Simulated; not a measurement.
Reaction (ligand exchange at a B–C bond): `C#CB[SiH2]C` + NH₃ → `C[SiH2]BN` + `C#C`

Computed with an electronic-structure code on PBE0-D4/def2-TZVP structures; ΔE is electronic, products minus reactants. CBS: MP2 limit from def2 TZ/QZ plus the TZ coupled-cluster correction, frozen cores. This one scheme is used for every species. Functionals use def2-TZVPP. B3LYP here is the variant with VWN-RPA as its local correlation; programs differ in this. Each species was taken in one conformer, which may not be the lowest.

```csv
level,ΔE (kJ/mol)
r2SCAN-D4,-76.2
PBE0-D4,-79.6
B3LYP-D4,-79.9
PBE,-78.8
SCS-MP2/def2-TZVPP,-85.6
CCSD(T)/def2-TZVPP,-85.6
SCS-MP2/def2-QZVPP,-84.6
CCSD/CBS(def2),-84.5
```

Q: What does CCSD(T)/CBS give? (Best estimate.)

A: the program gave: -83.9 kJ/mol. The listed levels differ from it by 7.7, 4.3, 4.0, 5.1, -1.7, -1.7, -0.7, -0.6 kJ/mol.

Largest T1 diagnostic among the species: 0.014.

In def2-TZVPP, CCSD(T) changes the Hartree–Fock value by −4.1 kJ/mol (the triples alone add +0.6 kJ/mol) and MP2 changes it by −3.2 kJ/mol.

CCSD(T)/CBS has its own doubt, a few kJ/mol and more with outer-core shells, so smaller differences from it don't rank the levels.

Wall times of runs on species here (4 to 12 atoms): PBE0-D4/def2-TZVPP single point (4 runs), 0.4 to 4.2 s each; CCSD(T)/def2-TZVPP single point (4 runs), 1.1 s to 10 min each. They ran on 2 to 4 threads of various AMD EPYC and Arm Neoverse processors (where recorded). Some hosts were shared, so the times are rough. The program was a development build.
